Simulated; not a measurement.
Values are calculated unless marked as measured or tabulated.
The mean radii <r> (bohr) of the occupied orbitals of an atom or ion are listed with their occupations. Level of theory: Dirac Kohn-Sham, LDA (Slater exchange, Perdew-Wang correlation), spin-unpolarised, spherical densities, finite nucleus; Fermi nuclear charge, rms radius of each element as measured or else 0.836 A^(1/3) + 0.57 fm (a radial shooting solver on a logarithmic mesh with Libxc functionals).

| orbital | occ. | <r> |
|---|---|---|
| 1s1/2 | 2 | 0.01555 |
| 2s1/2 | 2 | 0.06472 |
| 2p1/2 | 2 | 0.05293 |
| 2p3/2 | 4 | 0.06209 |
| 3s1/2 | 2 | 0.1683 |
| 3p1/2 | 2 | 0.1588 |
| 3p3/2 | 4 | 0.1755 |
| 3d3/2 | 4 | 0.1521 |
| 3d5/2 | 6 | 0.1572 |
| 4s1/2 | 2 | 0.3702 |
| 4p1/2 | 2 | 0.3704 |
| 4p3/2 | 4 | 0.4055 |
| 4d3/2 | 4 | 0.4079 |
| 4d5/2 | 6 | 0.4189 |
| 4f5/2 | 6 | 0.4253 |
| 4f7/2 | 8 | 0.4313 |
| 5s1/2 | 2 | 0.8050 |
| 5p1/2 | 1.66667 | 0.8512 |
| 5p3/2 | 3.33333 | 0.9353 |
| 5d3/2 | 4 | 1.108 |
| 5d5/2 | 6 | 1.141 |
| 6s1/2 | 2 | 1.816 |
| 7s1/2 | 1 | 3.624 |

Name the element and its charge. Open shells, if any, are shared by 2j + 1.

Answer. Z = 84, polonium, charge +4: Po4+ in [Kr] 4d10 4f14 5s2 5p5 5d10 6s2 7s1. The 1s radius gives Z: for a bare nucleus <r> = (2 gamma + 1)/(2Z) with gamma = sqrt(1 - (Z/c)^2), 0.01536 bohr for Z = 84, and screening makes it slightly larger (0.01555 here). The occupations add up to 80, and the charge is Z minus that.

Run time: the run behind this needed 0.24 s on one thread (processor not recorded).
